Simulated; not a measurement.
A set of 12 reactions (ligand exchange), with CCSD(T)/CBS values in kJ/mol:

```
                                                                 reaction      ΔE
`C[NH][Ga]([CH3])[CH3]` + `CN(C)N` → `CN(C)[NH][Ga]([CH3])[CH3]` + CH₃NH₂    -1.3
            `[CH3][Al]([NH2])[SiH3]` + H–F → `[NH2][Al]([F])[SiH3]` + CH₄  -193.3
        `C[O][Ti]([F])([F])[F]` + H₂Se → `[F][Ti]([F])([F])[SeH]` + CH₃OH    51.6
                               `CB[SiH](C)Cl` + NH₃ → `CB[SiH](C)N` + HCl    63.6
                    `N[Si]1([SiH3])CC1` + H–F → `F[Si]1([SiH3])CC1` + NH₃   -78.4
        `CC(F)C[SiH3]` + `S[CH2][GeH3]` → `[SiH3]S[CH2][GeH3]` + `CC(C)F`   -66.0
    `CB[Si](Cl)(Cl)Cl` + `[NH2][AlH2]` → `CB[NH][AlH2]` + `Cl[SiH](Cl)Cl`  -126.8
                           `CO[Si](O)(F)Cl` + H–F → `CO[Si](O)(F)F` + HCl   -53.0
       `[Br][InH][CH]1C=N1` + `O[SiH3]` → `[SiH3][O][InH][Br]` + `C1=NC1`   -72.5
          `C[S][Zr]([F])([F])[F]` + H₂S → `[F][Zr]([F])([F])[SH]` + CH₃SH     0.4
    `[SiH3]C[SiH](Cl)Cl` + `O[SiH2]F` → `F[SiH2]O[SiH](Cl)Cl` + `C[SiH3]`  -106.4
       `[F][Ta](=[S])([Cl])[Cl]` + HCl → `[S]=[Ta]([Cl])([Cl])[Cl]` + H–F     1.1
```

Isolated molecules relaxed with PBE0-D4/def2-TZVP; ΔE leaves out vibrations. CCSD(T)/CBS is the MP2 limit (def2-TZVPP, def2-QZVPP) plus CCSD(T) − MP2 in def2-TZVPP, frozen cores. This one scheme is used for every species. DFT in def2-TZVPP. B3LYP here is the variant with VWN-RPA as its local correlation; programs differ in this. Elements past krypton have def2 core potentials. For Br, Ga, Ge, In, Se, Ta, Ti, Zr outer-core shells are correlated without core-valence functions, which leaves a few kJ/mol of doubt a bond. Scalar relativity is left out up to krypton. Each species was taken in one conformer, which may not be the lowest. Close contacts that the SMILES don't draw, and that count in the energies: H···Al 1.95 Å in `CB[NH][AlH2]`; H···Zr 2.64 Å in `C[S][Zr]([F])([F])[F]`.

(1) Give the mean, mean absolute and largest difference (level minus CCSD(T)/CBS, kJ/mol) for: PBE-D4, r2SCAN-D4, B3LYP-D4, ωB97X-V, ωB97M-V, r2SCAN, B3LYP, MP2/def2-TZVPP, SCS-MP2/def2-TZVPP, CCSD(T)/def2-TZVPP, MP2/def2-QZVPP, SCS-MP2/def2-QZVPP, HF/CBS(def2), MP2/CBS(def2). (Best estimate.)

The largest T1 diagnostic in the set is 0.023, for `C[O][Ti]([F])([F])[F]` (customary mark 0.02).

CCSD(T)/CBS is a level of theory with its own doubt, and the functionals carry their triple-zeta basis error, so these figures describe this set and don't rank the functionals.

## Answers

(1) Computed: 
```
             level  mean  mean absolute  largest
            PBE-D4   4.4            5.7     12.1
         r2SCAN-D4  -0.1            3.4     14.2
          B3LYP-D4   0.2            4.1     12.0
           ωB97X-V   1.5            4.2     19.1
           ωB97M-V   1.3            2.9     14.4
            r2SCAN  -0.4            4.1     15.2
             B3LYP  -1.6            6.6     18.9
    MP2/def2-TZVPP  -0.4            3.3    -12.6
SCS-MP2/def2-TZVPP  -1.5            2.6     -6.8
CCSD(T)/def2-TZVPP   0.4            2.2      4.9
    MP2/def2-QZVPP  -1.0            3.8    -15.0
SCS-MP2/def2-QZVPP  -2.0            2.5     -7.4
      HF/CBS(def2)  -7.2           14.3    -28.7
     MP2/CBS(def2)  -0.8            4.5    -17.1
```

Wall-clock times of runs on species here (2 to 20 atoms): PBE-D4/def2-TZVPP single point (42 runs), 0.2 to 4 s each on 2 to 4 threads, plus one NVIDIA H100 GPU for 2 of the runs; r2SCAN-D4/def2-TZVPP single point (42 runs), 0.45 to 9.5 s each on 2 to 4 threads, plus one NVIDIA H100 GPU for 2 of the runs; wB97X-V/def2-TZVPP single point (42 runs), 0.4 to 15 s each on 2 to 4 threads, plus one NVIDIA H100 GPU for 2 of the runs; wB97M-V/def2-TZVPP single point (42 runs), 0.55 to 20 s each on 2 to 4 threads, plus one NVIDIA H100 GPU for 2 of the runs; PBE0-D4/def2-TZVP relaxation (42 runs), 0.6 s to 2 min each on 2 to 4 threads, plus one NVIDIA H100 GPU for 3 of the runs; PBE0-D4/def2-TZVP vibrational analysis (39 runs), 1.2 s to 4.8 min each on 2 to 4 threads, plus one NVIDIA H100 GPU for one of the runs. They ran on various AMD EPYC, Arm Neoverse and Intel Xeon processors (where recorded). Some hosts and some GPUs were shared, and the program was a development build.
